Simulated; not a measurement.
Results of a calculation; reference values are marked as such.
Isoelectronic series with 44 electrons, each ion in its NIST ground configuration. Level of theory: scalar-relativistic Kohn-Sham, r2SCAN, spin-unpolarised, spherical densities, finite nucleus; meta-GGA in the generalised Kohn-Sham scheme; Fermi nuclear charge, rms radius of each element as measured or else 0.836 A^(1/3) + 0.57 fm (a radial shooting solver on a logarithmic mesh with Libxc functionals). Total energies (hartree) and mean radii <r> (bohr):

| ion | configuration | E (hartree) | 4d | 4p | 4s |
|---|---|---|---|---|---|
| Os32+ | [Kr] 4d8 | -16716.3755 | 0.4228 | 0.4186 | 0.4033 |
| Ir33+ | [Kr] 4d8 | -17243.6697 | 0.4139 | 0.4103 | 0.3952 |
| Pt34+ | [Kr] 4d8 | -17780.7376 | 0.4054 | 0.4024 | 0.3873 |
| Au35+ | [Kr] 4d8 | -18327.7373 | 0.3973 | 0.3947 | 0.3798 |
| Hg36+ | [Kr] 4d8 | -18884.7439 | 0.3895 | 0.3873 | 0.3724 |
| Tl37+ | [Kr] 4d8 | -19451.9202 | 0.3820 | 0.3801 | 0.3654 |
| Pb38+ | [Kr] 4d8 | -20029.3439 | 0.3747 | 0.3732 | 0.3585 |
| Bi39+ | [Kr] 4d8 | -20617.1711 | 0.3678 | 0.3666 | 0.3518 |
| Po40+ | [Kr] 4d8 | -21215.4807 | 0.3610 | 0.3601 | 0.3454 |
| At41+ | [Kr] 4d8 | -21824.5918 | 0.3546 | 0.3539 | 0.3391 |
| Rn42+ | [Kr] 4d8 | -22444.0922 | 0.3483 | 0.3478 | 0.3330 |
| Fr43+ | [Kr] 4d8 | -23074.8866 | 0.3423 | 0.3420 | 0.3271 |
| Ra44+ | [Kr] 4d8 | -23716.7269 | 0.3365 | 0.3363 | 0.3213 |
| Ac45+ | [Kr] 4d8 | -24370.0830 | 0.3308 | 0.3308 | 0.3157 |

Run times: 14 timed runs behind this took 0.11 to 0.12 s of wall time each (median 0.11 s), on one thread (processor not recorded).
